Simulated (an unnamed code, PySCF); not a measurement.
C2H5BiF2, SMILES C[CH2][Bi]([F])[F].

Geometry optimised at PBE0-D3(BJ)/def2-SVP. The structure was generated by enumeration; whether it is a known compound was not checked. The def2 effective core potentials stand for the cores of Bi; spin–orbit coupling is left out. The values are those of a single conformer.

Vertical ionisation energy (IE) and electron affinity (EA) in eV. Rows of orbital energies are one-electron estimates. Where ΔSCF, EOM or ADC give a negative EA the extra electron is unbound and the value depends on the basis.

```tsv
level	IE	EA
−ε(HOMO), −ε(LUMO), B3LYP/def2-TZVP (PySCF)	7.30	1.76
−ε(HOMO), −ε(LUMO), PBE/def2-TZVP (PySCF)	(withheld)	(withheld)
ΔSCF, PBE0/def2-SVPD (unnamed code), final states of multiplicity 2 and 2	9.58	-0.14
ΔSCF, PBE/def2-SVPD (unnamed code), final states of multiplicity 2 and 2	9.34	-0.15
```

**Question.** What belongs in the gaps? (Estimate from the structure and the level; the computed values follow.)

**Answer.** 
- −ε(HOMO), −ε(LUMO), PBE/def2-TZVP (PySCF), IE: 6.33
- −ε(HOMO), −ε(LUMO), PBE/def2-TZVP (PySCF), EA: 2.22

**Question.** What vertical singlet–triplet gap does ΔSCF give with PBE0/def2-SVPD (unnamed code) and with PBE/def2-SVPD (unnamed code)? (An estimate is asked for; the answer gives what the named calculation found.)

**Answer.** 4.22 and 4.10 eV (triplet above singlet where positive).
